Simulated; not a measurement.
The gradient vanishes at this geometry of C3H3Al.

```xyz
7

Al    -1.5101     0.1085     0.0794
C      1.6998     0.0003    -0.2466
C      1.5233    -0.8470     0.8681
C      0.4331    -0.1818     0.1711
H     -2.0834     1.0584    -1.0616
H     -2.4361    -0.6156     1.1469
H      2.3734     0.4772    -0.9572
```
Charge 0, spin multiplicity 1.

Task: Minimum or saddle, according to PBE/def2-TZVP, restricted?

Result: First-order saddle, 190i cm⁻¹. Modes (cm⁻¹): 190i, 156, 234, 452, 519, 592 (the lowest ones). The lowest imaginary mode moves mainly H6, H5. Stepping along it and relaxing lowers the energy by 4.36 kcal/mol: the bonds are kept (that point against this one: another conformation, C–C–Al–H torsions 90° against 0/180°), and the point group is then Cs (minimum). Another start of this set ends 64.1 kcal/mol lower than the final point ([CH]1=[C]2[CH2][Al]12; Cs). The multiplicity was held at 1; other spin states were not compared, and one may lie lower.
